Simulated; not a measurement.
The radon ion Rn55+, configuration [Ar] 3d10 4s2 4p1.

All-electron calculation, Dirac Kohn-Sham, BLYP, spin-unpolarised, spherical densities, finite nucleus; open shells fill j = l - 1/2 first; Fermi nuclear charge, rms radius 5.6915 fm. Program: a radial shooting solver on a logarithmic mesh with Libxc functionals.

Energy parts (eV):
part                       energy
total                  -577490.52
kinetic                 694863.19
electron-nucleus      -1364016.08
Hartree                  99904.28
exchange-correlation     -8241.90

Orbitals (lengths in bohr, moments of r in powers of bohr; r(max) is where P^2 peaks):
orbital  occ.  eigenvalue (eV)    r(max)
1s1/2       2        -101535.3  0.009126
2s1/2       2        -21015.57   0.05361
2p1/2       2        -20363.21   0.03884
2p3/2       4        -17600.18   0.04700
3s1/2       2        -7349.925    0.1496
3p1/2       2        -7060.732    0.1388
3p3/2       4        -6408.662    0.1546
3d3/2       4        -5950.845    0.1192
3d5/2       6        -5811.939    0.1234
4s1/2       2        -3610.271    0.3143
4p1/2       1        -3483.682    0.3082
4p3/2       0        -3258.357    0.3324

The highest occupied level is 4p1/2 at -3483.7 eV. For comparison, the ionisation energy in NIST's Atomic Spectra Database is 3510 eV (theoretical). In exact Kohn-Sham theory the highest level is minus the ionisation energy, but local and semilocal functionals leave it too shallow, through self-interaction and a potential that decays too fast; potentials with the right tail come closer. The electron density at the nucleus is 3.77e+06 e/bohr^3. The density falls to 0.001 e/bohr^3 at r = 0.78 bohr.

Beside tabulated values, note that spin-unpolarised runs miss the spin-polarisation part of the exchange energy of open shells.

Timing: the run behind this took 0.08 s of wall time on one thread (processor not recorded).
